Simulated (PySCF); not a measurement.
C₅H₆O₂S₂.
Atom-mapped SMILES: `[CH3:1][S:2](=[O:3])(=[O:4])[c:5]1[cH:6][cH:7][cH:8][s:9]1` (hydrogens: H10, H11, H12 on C1; H13 on C6; H14 on C7; H15 on C8)

Computed by this run: PBE0-D3(BJ)/def2-SVP geometry optimisation, gas phase in PySCF; density fitting, grid level 2; the optimiser is geomeTRIC in internal coordinates, started from a GFN2-xTB structure.

Step 1: E = -31013.8788 eV
```
atom  x, y, z in Å  |  force x, y, z in eV/Å
C1     -1.9016    0.7141    0.4121   -0.035   0.139   0.049
S2     -1.0341   -0.5568   -0.4852   -0.217   0.001  -0.062
O3     -1.4782   -0.4965   -1.8757    0.088  -0.026   0.224
O4     -1.1200   -1.7881    0.2996    0.065   0.150  -0.169
C5      0.6479   -0.0261   -0.4114    0.117  -0.247  -0.067
C6      1.6199   -0.7118    0.2748    0.005   0.040   0.062
C7      2.9022   -0.1367    0.0856    0.095   0.007   0.048
C8      2.8662    0.9629   -0.7347    0.095  -0.016  -0.068
S9      1.2908    1.2885   -1.3210   -0.132   0.025   0.037
H10    -1.7571    1.6706   -0.1097   -0.033  -0.041   0.028
H11    -2.9658    0.4334    0.4119    0.082  -0.033  -0.035
H12    -1.5096    0.7563    1.4371   -0.029  -0.023  -0.037
H13     1.3920   -1.5920    0.8785   -0.002   0.024  -0.031
H14     3.8218   -0.5222    0.5304   -0.047   0.031   0.010
H15     3.7010    1.5937   -1.0457   -0.053  -0.032   0.012
```

Step 2: E = -31013.8861 eV
```
atom  x, y, z in Å  |  force x, y, z in eV/Å
C1     -1.9059    0.7195    0.4184    0.037   0.046   0.015
S2     -1.0431   -0.5478   -0.4919    0.022  -0.148  -0.009
O3     -1.4733   -0.4642   -1.8831    0.012   0.050   0.103
O4     -1.1432   -1.7926    0.2650   -0.019   0.076  -0.033
C5      0.6511   -0.0558   -0.4082    0.185   0.032  -0.054
C6      1.6370   -0.7146    0.2852   -0.119  -0.091   0.161
C7      2.9156   -0.1296    0.0949   -0.098  -0.002  -0.091
C8      2.8649    0.9482   -0.7531    0.009   0.092   0.033
S9      1.2784    1.2647   -1.3181    0.006   0.012  -0.104
H10    -1.7543    1.6841   -0.0829   -0.011  -0.008  -0.001
H11    -2.9674    0.4374    0.3957    0.004  -0.027  -0.016
H12    -1.5284    0.7376    1.4482   -0.012  -0.014   0.001
H13     1.4186   -1.5873    0.9013    0.002  -0.020  -0.001
H14     3.8359   -0.4927    0.5536   -0.013  -0.009  -0.003
H15     3.6894    1.5825   -1.0783   -0.003   0.010  -0.001
```

Step 3: E = -31013.8891 eV
```
atom  x, y, z in Å  |  force x, y, z in eV/Å
C1     -1.8953    0.7201    0.4251    0.050  -0.026   0.010
S2     -1.0402   -0.5449   -0.4965    0.080  -0.053  -0.003
O3     -1.4758   -0.4458   -1.8830   -0.043   0.049  -0.041
O4     -1.1456   -1.7939    0.2494   -0.038  -0.012   0.041
C5      0.6583   -0.0680   -0.4213   -0.051   0.022  -0.053
C6      1.6305   -0.7219    0.2945   -0.031   0.202  -0.079
C7      2.9014   -0.1224    0.0955    0.173  -0.067   0.072
C8      2.8640    0.9501   -0.7607   -0.139  -0.068   0.088
S9      1.2814    1.2450   -1.3464   -0.045  -0.023  -0.046
H10    -1.7460    1.6890   -0.0666    0.005   0.009  -0.015
H11    -2.9539    0.4320    0.3942   -0.041  -0.008   0.004
H12    -1.5212    0.7252    1.4555   -0.005  -0.001   0.023
H13     1.4112   -1.5878    0.9195    0.014  -0.002  -0.005
H14     3.8182   -0.4732    0.5685    0.045  -0.018   0.008
H15     3.6883    1.5858   -1.0810    0.025  -0.003  -0.002
```

**Question.** Estimate the geometry and energy of step 4. (The exact step hangs on the optimiser's Hessian estimate; all steps are aligned on step 3, rigid shifts and turns removed.)

**Answer.** E = -31013.8921 eV, largest force 0.152 eV/Å
```
atom  x, y, z in Å  |  force x, y, z in eV/Å
C1     -1.8827    0.7160    0.4313    0.024  -0.039   0.013
S2     -1.0393   -0.5458   -0.5049    0.034   0.057   0.055
O3     -1.4905   -0.4315   -1.8845   -0.024   0.014  -0.108
O4     -1.1490   -1.7954    0.2382   -0.003  -0.067   0.026
C5      0.6599   -0.0706   -0.4414   -0.125  -0.078  -0.038
C6      1.6248   -0.7113    0.2943    0.004   0.057  -0.019
C7      2.9018   -0.1208    0.1057   -0.075   0.081  -0.002
C8      2.8549    0.9466   -0.7573    0.109   0.003  -0.038
S9      1.2847    1.2279   -1.3836    0.038  -0.064   0.109
H10    -1.7360    1.6878   -0.0552    0.008   0.011  -0.008
H11    -2.9416    0.4265    0.4022   -0.031   0.010   0.012
H12    -1.5049    0.7119    1.4604   -0.003   0.007   0.016
H13     1.3979   -1.5704    0.9260   -0.004  -0.004   0.003
H14     3.8158   -0.4651    0.5900    0.014   0.009  -0.003
H15     3.6797    1.5836   -1.0743    0.034   0.002  -0.018
```

The energy changes by -0.0030 eV. The first-order estimate −F·Δx gives -0.0086 eV and the mean of the old and new forces, exact on a quadratic surface, -0.0029 eV. The step makes an angle of 73° with the force vector and moves no atom by more than 0.041 Å.

The cost below is that of the whole optimisation. Time: 2.0 min of wall time; peak memory 0.80 GiB. Hardware: Arm Neoverse V2, one thread, no GPU, shared host.
